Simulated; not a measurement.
An input meant for Ag(CO)Cl (AgCClO) (charge 0, singlet).

```yaml
crystal:
  periodic: [false, false, false]
  atoms:
    - {symbol: Ag, position_ang: [-0.004422, 0.003747, -0.699822]}
    - {symbol: C, position_ang: [0.002806, -0.002413, 1.256086]}
    - {symbol: O, position_ang: [0.008749, -0.007673, 2.395431]}
    - {symbol: Cl, position_ang: [-0.007133, 0.006349, -2.951694]}
basis:
  gaussian: {orbitals: def2-mTZVP}
magnetization: {spin_polarized: true, initial_magnetization: 0}
hamiltonian: {xc: {name: r2SCANh}}
outputs: {forces: true}
```

```sh
$ dft run in.yaml --threads 4 --pin off --events-out ev --progress --plain --max-ram 3916MiB
```

Output, abridged:

```
Error: YAML parse error: error: line 12 column 1: unknown field `outputs`, expected one of crystal, accuracy, basis, kpoints, hamiltonian, magnetization, projection, total_charge, correlation, batch, efield, external_charges, scf, relax, neb, saddle, md, ramp, phonons, dielectric, real_time, elastic, magnetic_configurations, gw, evaluate, workflow, output, checkpoint, execution
10 | magnetization: {spin_polarized: true, initial_magnetization: 0}
11 | hamiltonian: {xc: {name: r2SCANh}}
12 | outputs: {forces: true}
```

In this input the input holds a key that doesn't belong there. The program refused the input.

Time and hardware: the run behind this (4 atoms in its input) lasted 0.05 s of wall time on 4 threads of Arm Neoverse V1. The host was shared, so the time is rough. The program was a development build.
